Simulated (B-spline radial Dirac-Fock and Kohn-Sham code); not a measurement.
## Magnetic form factor of the 4f shell of Po²⁵⁺

System: Po²⁵⁺, configuration [Kr] 4d10 4f13.

Level of theory: relativistic Hartree-Fock (Dirac-Fock) wave functions, averaged over the configuration; a radial finite-basis atomic code. ⟨j_K⟩ is the integral of the 4f radial density with the spherical Bessel function j_K(4πsr), s = sin θ/λ.

Hund's rules give S = 1/2, L = 3, J = 7/2 for 4f13, so g = 1.143, and the dipole approximation is F = ⟨j0⟩ + C₂⟨j2⟩ with C₂ = (2 − g)/g = 0.750.

```
s (Å⁻¹)     ⟨j0⟩    ⟨j2⟩    ⟨j4⟩    ⟨j6⟩  F (dipole)
      0   1.0000  0.0000  0.0000  0.0000      1.0000
   0.05   0.9966  0.0014  0.0000  0.0000      0.9976
    0.1   0.9863  0.0055  0.0000  0.0000      0.9904
   0.15   0.9695  0.0121  0.0001  0.0000      0.9786
    0.2   0.9465  0.0212  0.0002  0.0000      0.9623
   0.25   0.9177  0.0323  0.0005  0.0000      0.9419
    0.3   0.8837  0.0453  0.0009  0.0000      0.9176
   0.35   0.8451  0.0597  0.0016  0.0000      0.8899
    0.4   0.8028  0.0751  0.0027  0.0001      0.8591
   0.45   0.7574  0.0912  0.0042  0.0001      0.8258
    0.5   0.7097  0.1075  0.0061  0.0002      0.7903
    0.6   0.6104  0.1395  0.0114  0.0006      0.7150
    0.7   0.5106  0.1682  0.0187  0.0014      0.6367
    0.8   0.4149  0.1917  0.0279  0.0027      0.5586
    0.9   0.3269  0.2088  0.0386  0.0046      0.4835
      1   0.2488  0.2191  0.0502  0.0073      0.4131
    1.1   0.1818  0.2228  0.0620  0.0109      0.3489
    1.2   0.1260  0.2206  0.0734  0.0151      0.2914
    1.4   0.0455  0.2026  0.0929  0.0255      0.1974
    1.6  -0.0013  0.1736  0.1057  0.0369      0.1289
```

Radial moments of the shell: ⟨r²⟩ = 0.1868, ⟨r⁴⟩ = 0.05983, ⟨r⁶⟩ = 0.02960 in powers of bohr.

Values without a named source are computed, but for edge energies of neutral atoms, which are taken from tables.
